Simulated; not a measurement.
Reaction (substitution at a C–C bond): `CCCCF` + `CBS` → `CBSCC` + `CCF`

Computed with an electronic-structure code on PBE0-D4/def2-TZVP structures; ΔE is electronic, products minus reactants. CCSD(T)/CBS adds triple-zeta CCSD(T) − MP2 to the extrapolated MP2 energy (def2 sets, frozen cores). DFT in def2-TZVPP. B3LYP here is the variant with VWN-RPA as its local correlation; programs differ in this. One conformer a species, not always the lowest.

`CCCCF`:

Cartesian coordinates in Å:
```
C 0.276 -0.267 -1.910
C 0.615 -0.118 -0.437
C -0.619 0.067 0.432
C -0.305 0.239 1.895
F 0.433 1.396 2.099
H -0.372 -1.132 -2.083
H -0.249 0.616 -2.284
H 1.174 -0.399 -2.516
H 1.282 0.737 -0.294
H 1.167 -0.999 -0.093
H -1.193 0.935 0.090
H -1.281 -0.803 0.333
H 0.290 -0.598 2.276
H -1.218 0.325 2.493
```

`CBS`:

Cartesian coordinates in Å:
```
C 0.032 -1.084 0.191
B -0.041 0.382 -0.331
S 0.077 1.737 0.821
H 0.857 -1.609 -0.304
H -0.874 -1.625 -0.108
H 0.155 -1.187 1.271
H -0.175 0.631 -1.492
H -0.031 2.756 -0.047
```

`CBSCC`:

Z-matrix (Å, degrees):
```
C
B 1 1.561
H 1 1.096 2 109.7
H 1 1.091 2 114.9 3 -122.4
H 1 1.096 2 109.6 3 115.3
S 2 1.768 1 120.3 3 122.6
H 2 1.199 1 121.6 3 -57.4
C 6 1.822 2 104.8 1 180.0
C 8 1.514 6 110.3 2 -179.7
H 8 1.090 6 108.0 2 58.7
H 8 1.090 6 108.0 2 -58.1
H 9 1.092 8 111.2 6 60.2
H 9 1.093 8 110.2 6 -180.0
H 9 1.092 8 111.2 6 -60.1
```

`CCF`:

```xyz
8

C     0.222   -0.717    0.171
C    -0.159    0.708   -0.121
F    -1.239    0.744   -0.989
H     1.074   -0.741    0.856
H     0.502   -1.239   -0.745
H    -0.608   -1.251    0.637
H     0.661    1.254   -0.598
H    -0.452    1.241    0.789
```

| level | ΔE (kJ/mol) | difference from CCSD(T)/CBS |
| --- | --- | --- |
| PBE-D4 | 0.1 | -4.8 |
| PBE0-D4 | 3.2 | -1.7 |
| B3LYP-D4 | 2.0 | -2.9 |
| ωB97X-V | 6.5 | 1.6 |
| ωB97M-V | 6.2 | 1.3 |
| B2PLYP | 3.7 | -1.2 |
| PBE | 0.6 | -4.3 |
| r2SCAN | 2.7 | -2.2 |
| PBE0 | 3.7 | -1.2 |
| HF/def2-TZVPP | 9.4 | 4.5 |
| MP2/def2-TZVPP | 5.0 | 0.1 |
| SCS-MP2/def2-TZVPP | 5.8 | 0.9 |
| CCSD(T)/def2-TZVPP | 8.1 | 3.2 |
| HF/def2-QZVPP | 8.9 | 4.0 |
| MP2/def2-QZVPP | 3.1 | -1.8 |
| HF/CBS(def2) | 8.9 | 4.0 |
| CCSD(T)/CBS | 4.9 | 0 |

Largest T1 diagnostic among the species: 0.013.

From PBE to PBE0 (25 % exact exchange), in def2-TZVPP and without D4, ΔE moves by +3.1 kJ/mol.

CCSD(T)/CBS has its own doubt, a few kJ/mol and more with outer-core shells, so smaller differences from it don't rank the levels.

Wall times of runs on species here (8 to 14 atoms): PBE-D4/def2-TZVPP single point (4 runs), 1.6 to 3.4 s each; B3LYP-D4/def2-TZVPP single point (4 runs), 2 to 7 s each; wB97X-V/def2-TZVPP single point (4 runs), 4.9 to 11 s each; wB97M-V/def2-TZVPP single point (4 runs), 6.5 to 16 s each; MP2/def2-QZVPP single point (4 runs), 10 to 45 s each; CCSD(T)/def2-TZVPP single point (4 runs), 9.5 s to 5.7 min each. They ran on 2 to 4 threads of Arm Neoverse V1 (where recorded). Some hosts were shared, and the program was a development build.
